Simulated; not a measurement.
Species: Ac2.25+. Configuration: [Rn] 7s(up 0.75, down 0) (fractional occupations, a model configuration).

Method: scalar-relativistic Kohn-Sham, PBE, spin-polarised, spherical densities, finite nucleus; Fermi nuclear charge, rms radius 5.6697 fm; computed with a radial shooting solver on a logarithmic mesh with Libxc functionals.

Energy parts (eV):
part                       energy
total                  -699079.82
kinetic                 810621.59
electron-nucleus      -1758383.37
Hartree                 260769.09
exchange-correlation    -12087.14

Orbitals (lengths in bohr, moments of r in powers of bohr; <r^-3> diverges for s and p1/2; r(max) is where P^2 peaks; r(90%) holds 90 % of the orbital's charge):
| orbital | occ. | eigenvalue (eV) | <r^-3> | r(max) | r(90%) | <r^4> |
|---|---|---|---|---|---|---|
| 1s up | 1 | -107005.7 | - | 0.008618 | 0.0264 | 2.334e-07 |
| 1s down | 1 | -107005.7 | - | 0.008618 | 0.0264 | 2.334e-07 |
| 2s up | 1 | -19769.78 | - | 0.05080 | 0.0939 | 0.00003248 |
| 2s down | 1 | -19769.77 | - | 0.05080 | 0.0939 | 0.00003248 |
| 2p up | 3 | -16614.83 | 41300 | 0.04303 | 0.0909 | 0.00002864 |
| 2p down | 3 | -16614.83 | 41300 | 0.04303 | 0.0909 | 0.00002864 |
| 3s up | 1 | -4942.397 | - | 0.1435 | 0.228 | 0.001149 |
| 3s down | 1 | -4942.393 | - | 0.1435 | 0.228 | 0.001149 |
| 3p up | 3 | -4058.300 | 9889 | 0.1455 | 0.238 | 0.001339 |
| 3p down | 3 | -4058.295 | 9889 | 0.1455 | 0.238 | 0.001339 |
| 3d up | 5 | -3249.348 | 1131 | 0.1188 | 0.223 | 0.001031 |
| 3d down | 5 | -3249.344 | 1131 | 0.1188 | 0.223 | 0.001031 |
| 4s up | 1 | -1240.111 | - | 0.3204 | 0.483 | 0.02373 |
| 4s down | 1 | -1240.104 | - | 0.3204 | 0.483 | 0.02373 |
| 4p up | 3 | -950.7726 | 2550 | 0.3409 | 0.524 | 0.03252 |
| 4p down | 3 | -950.7652 | 2550 | 0.3409 | 0.524 | 0.03252 |
| 4d up | 5 | -645.4235 | 263.8 | 0.3445 | 0.559 | 0.04156 |
| 4d down | 5 | -645.4152 | 263.8 | 0.3445 | 0.559 | 0.04156 |
| 4f up | 7 | -316.9233 | 57.68 | 0.3020 | 0.590 | 0.05183 |
| 4f down | 7 | -316.9147 | 57.68 | 0.3020 | 0.590 | 0.05183 |
| 5s up | 1 | -278.5293 | - | 0.6741 | 1.01 | 0.4574 |
| 5s down | 1 | -278.5148 | - | 0.6741 | 1.01 | 0.4573 |
| 5p up | 3 | -191.2136 | 570.9 | 0.7485 | 1.15 | 0.7577 |
| 5p down | 3 | -191.1949 | 571.0 | 0.7485 | 1.15 | 0.7575 |
| 5d up | 5 | -96.1801 | 46.56 | 0.8567 | 1.40 | 1.682 |
| 5d down | 5 | -96.1490 | 46.58 | 0.8566 | 1.40 | 1.680 |
| 6s up | 1 | -56.3914 | - | 1.461 | 2.26 | 11.46 |
| 6s down | 1 | -56.3124 | - | 1.461 | 2.26 | 11.37 |
| 6p up | 3 | -35.7050 | 91.56 | 1.741 | 2.79 | 26.15 |
| 6p down | 3 | -35.5449 | 92.46 | 1.739 | 2.77 | 25.57 |
| 7s up | 0.75 | -16.3232 | - | 3.367 | 5.15 | 305.4 |
| 7s down | 0 | -15.6622 | - | 3.351 | 5.05 | 285.7 |

The highest occupied level is 7s up at -16.323 eV. Summed over all electrons, <r^2> = 63.58 bohr^2, which gives a Langevin (diamagnetic) susceptibility term of -50.4 x 10^-6 cm^3/mol. Spin moment in Bohr magnetons: 0.75. The density falls to 0.001 e/bohr^3 at r = 4.34 bohr. The spin density at the nucleus is 132.6 e/bohr^3 (1s 0.4, 2s 0.1, 3s 0.0, 4s 0.0, 5s -0.1, 6s -2.0, 7s 134.0). The electron density at the nucleus is 5.31e+06 e/bohr^3 (large components only).

Run time: the run behind this took 0.3 s (wall time) on one thread (processor not recorded).
